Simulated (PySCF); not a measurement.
How methods differ on the ionisation energy of No⁶³⁺

No⁶³⁺ [Kr] 4d3 [4d3/2^3, M_J = 3/2] → No⁶⁴⁺ [Kr] 4d2 [4d3/2^2, M_J = 2], as a difference of total energies. All numbers are calculated (PySCF 2.14, the two-component X2C-1e Hamiltonian, in an even-tempered Gaussian basis (15 s from 12 bohr⁻², ratio 2.8; 14 p from 15 bohr⁻², ratio 2.8; 9 d from 15 bohr⁻², ratio 2.8; 3 f from 56 bohr⁻², ratio 3)). Correlated levels: [Ar] 3d10 frozen; the 88 highest virtual spinors dropped. "Screened" scales the spin-orbit matrix elements by Boettger's factors to mimic the two-electron term; Breit and QED terms are absent.

| method | ionisation energy (eV) |
| --- | --- |
| GHF (spin-free) | 4268.7 |
| GMP2 (spin-free) | 4268.5 |
| GHF (screened spin-orbit) | 4319.9 |
| GMP2 (screened spin-orbit) | 4320.3 |

Breit and QED terms and the two-electron picture change are absent.

The spin-free rows relax to the high-spin LS determinant and lack the spin-orbit shift.

The labels give the starting determinants; with spin-orbit coupling the two ends relaxed to ⟨J²⟩ = 3.75, ⟨L²⟩ = 7.71, ⟨S²⟩ = 2.34 and ⟨J²⟩ = 6.00, ⟨L²⟩ = 10.31, ⟨S²⟩ = 1.82.

For comparison: 4320 ± 19 eV (theoretical estimate listed by NIST; NIST Atomic Spectra Database, ionization energies).
